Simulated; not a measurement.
cis-NiCl2(SeMe2)2 (C4H12Cl2NiSe2), relaxed as a singlet with RKS PBE-D4/def2-SVP, starting from the GFN2-xTB geometry. Force threshold 0.03 eV/Å.

The restricted singlet is unstable towards broken spin symmetry in Hartree–Fock (as tested in another run); at PBE-D4/def2-SVP this wasn't settled. At PBE-D4/def2-SVP a triplet of charge 0 lies 0.23 eV below the restricted singlet, each at its own geometry.

Start:

Cartesian coordinates in Å:
```
Ni 0.275 0.498 -0.869
Cl -0.181 0.297 -2.867
Cl 1.684 1.953 -1.247
Se 0.981 0.431 1.415
C 0.233 2.140 1.951
C 2.854 0.892 1.617
H 0.610 2.904 1.272
H 0.530 2.348 2.978
H -0.851 2.071 1.883
H 3.089 1.689 0.912
H 3.028 1.204 2.645
H 3.446 0.007 1.392
Se -1.541 -0.951 -0.315
C -0.588 -2.586 -0.758
C -2.898 -1.060 -1.695
H -0.226 -2.505 -1.783
H -1.267 -3.430 -0.652
H 0.247 -2.689 -0.067
H -2.409 -0.984 -2.666
H -3.431 -2.003 -1.588
H -3.584 -0.227 -1.558
```

```
step   energy (eV)  largest force component (eV/Å)  SCF passes
   1  -201060.9671                           1.694          35
   2  -201061.2363                           0.773          29
   3  -201061.3144                           0.455          22
   4  -201061.3702                           0.170          25
   5  -201061.3969                           0.280          28
   6  -201061.4002                           0.244          22
   7  -201061.4271                           0.236          21
   8  -201061.4350                           0.031          21
   9  -201061.4368                           0.009          22
  10  -201061.4384                           0.053          20
  11  -201061.4387                           0.039          23
  12  -201061.4391                           0.016          23
  13  -201061.4394                           0.033          22
  14  -201061.4397                           0.032          21
  15  -201061.4400                           0.015          23
```

Force components are those of the run's own axes.

End:

Cartesian coordinates in Å:
```
Ni 0.2753 0.3523 -0.6901
Cl 0.0054 -0.0140 -2.8326
Cl 1.5832 2.0494 -1.1470
Se 0.5820 0.6890 1.5822
C 0.2535 2.6078 1.8256
C 2.5354 0.7690 1.7515
H 0.7760 3.1276 0.9989
H 0.6190 2.9075 2.8262
H -0.8395 2.7586 1.7556
H 2.8982 1.4302 0.9403
H 2.7927 1.1395 2.7622
H 2.9122 -0.2615 1.6127
Se -1.1429 -1.4083 -0.1755
C -0.4748 -2.8914 -1.2723
C -2.7308 -1.0189 -1.2608
H -0.2675 -2.4755 -2.2777
H -1.2341 -3.6959 -1.2840
H 0.4566 -3.2495 -0.7968
H -2.3672 -0.7498 -2.2718
H -3.3917 -1.9065 -1.2594
H -3.2409 -0.1597 -0.7873
```

By distances, no bond broke or formed. The bond that changes most is Ni1–Cl2, from 2.06 to 2.19 Å (atoms count from 1).

The force fell under the threshold at step 9, but the optimiser went on and released 0.003 eV more. No frequencies were taken in this run, so the end may be a saddle point.

Run time 26 s (2 threads of AMD EPYC 7R13 on a shared host and a share (18 GiB) of an NVIDIA H100 80GB HBM3), peak host memory 0.94 GiB.
